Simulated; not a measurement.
```yaml
crystal:
  periodic: [false, false, false]
  atoms:
    - {symbol: O, position_ang: [-1.398322, 0.021044, 0.113081]}
    - {symbol: C, position_ang: [-0.489851, 0.166509, 0.071039]}
    - {symbol: C, position_ang: [-0.230855, 1.075715, -0.424887]}
    - {symbol: C, position_ang: [-0.895944, 1.590887, -0.847314]}
    - {symbol: O, position_ang: [-1.448351, 2.222473, -0.410409]}
    - {symbol: C, position_ang: [-1.138452, 1.103105, -1.848550]}
    - {symbol: F, position_ang: [-0.736974, 1.457122, -2.452933]}
    - {symbol: F, position_ang: [-1.069923, 0.312105, -1.686635]}
    - {symbol: F, position_ang: [-1.876399, 1.322137, -2.059163]}
    - {symbol: C, position_ang: [0.141368, -0.366732, 0.427797]}
    - {symbol: C, position_ang: [0.938463, -0.225668, 0.410420]}
    - {symbol: C, position_ang: [1.483511, -0.710877, 0.765252]}
    - {symbol: C, position_ang: [1.417512, -1.638908, 1.137698]}
    - {symbol: C, position_ang: [0.467286, -1.845173, 1.156773]}
    - {symbol: C, position_ang: [-0.143908, -1.065053, 0.804539]}
    - {symbol: H, position_ang: [0.283654, 0.761880, -0.960016]}
    - {symbol: H, position_ang: [0.090247, 1.318126, 0.083452]}
    - {symbol: H, position_ang: [1.348369, 0.347248, 0.142694]}
    - {symbol: H, position_ang: [2.471701, -0.668100, 0.876347]}
    - {symbol: H, position_ang: [1.641961, -2.111703, 1.414318]}
    - {symbol: H, position_ang: [0.223905, -2.124183, 1.447991]}
    - {symbol: H, position_ang: [-0.781883, -1.188715, 0.811978]}
basis:
  gaussian: {orbitals: def2-TZVP, fitting: {mean_field: cc-pVTZ-jkfit}, nuclear_model: gaussian, point_charges: [{charge: 1.00, position_ang: [8.146, -0.769, -0.092]}]}
hamiltonian: {xc: {name: wB97X-V}}
```

```sh
$ dft run in.yaml --threads 11 --pin off --events-out ev --progress --plain --max-ram 174080MiB --backend cuda --devices 0, --max-vram 75GiB
```

Shortened log:

```
Functional definition: wB97X-V
1395 factors; integrals over basis functions are off by at most 7.6e-1 eV
1395 factors; integrals over basis functions are off by at most 3.3e-7 eV
mean field evaluation 1: about -22270.3904 eV, gradient 2.6e2 eV
mean field evaluation 2: about -20604.1435 eV, gradient 7.0e2 eV
mean field evaluation 4: about -22374.2299 eV, gradient 9.8e1 eV
mean field evaluation 8: about -22389.7990 eV, gradient 1.3e0 eV
mean field evaluation 16: about -22389.8000 eV, gradient 2.2e-3 eV
mean field -22389.80001100 eV, -822.8099740528 hartree, gradient 5.0e-5 eV, S^2 0.000000; 0 other end points of the search recorded, 0 dependent functions left out
reference -22389.80000883 eV, -822.8099739730 hartree; 55, 55 occupied and 452, 452 virtual orbitals, 1395 factors
Total energy: -22389.80000883 eV, -822.8099739730 hartree
```

In this input the geometry is squeezed to about two thirds of its size. The run converged. The result belongs to that input, not to the molecule as meant.
